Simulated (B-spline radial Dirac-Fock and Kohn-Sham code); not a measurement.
# Bk: scattering cross sections and density moments

System: atomic berkelium in the configuration 1s2 2s2 2p6 3s2 3p6 3d10 4s2 4p6 4d10 4f14 5s2 5p6 5d10 5f9 6s2 6p6 6d2 (not the ground configuration).

Calculated with an atomic code on a B-spline grid, using relativistic Hartree-Fock (Dirac-Fock) wave functions, averaged over the configuration.

| Quantity | Value |
| --- | --- |
| Sum of ⟨r⟩ | 59.05 bohr |
| Sum of ⟨r²⟩ | 105.8 bohr² |
| Sum of ⟨1/r⟩ | 867.70 per bohr |
| Langevin diamagnetic susceptibility | -83.8 × 10⁻⁶ cm³/mol |
| Lamb shielding (α²/3)Σ⟨1/r⟩ | 15400 ppm |

Coherent scattering is the Thomson cross section weighted by f₀², without anomalous dispersion; incoherent scattering is Klein-Nishina weighted by S. The Lamb formula is the non-relativistic shielding expression. Electron correlation is left out.

| hν (keV) | coherent (b) | incoherent (b) | incoherent per electron (b) |
| --- | --- | --- | --- |
| 1 | 5999 | 1.628 | 0.0168 |
| 5 | 3958 | 10.23 | 0.105 |
| 8.0478 | 2906 | 15.15 | 0.156 |
| 10 | 2443 | 17.77 | 0.183 |
| 20 | 1210 | 27.16 | 0.280 |
| 50 | 348.2 | 37.25 | 0.384 |
| 200 | 34.72 | 36.00 | 0.371 |
| 1000 | 1.733 | 20.22 | 0.208 |

Incoherent scattering overtakes coherent scattering between 50 and 200 keV.
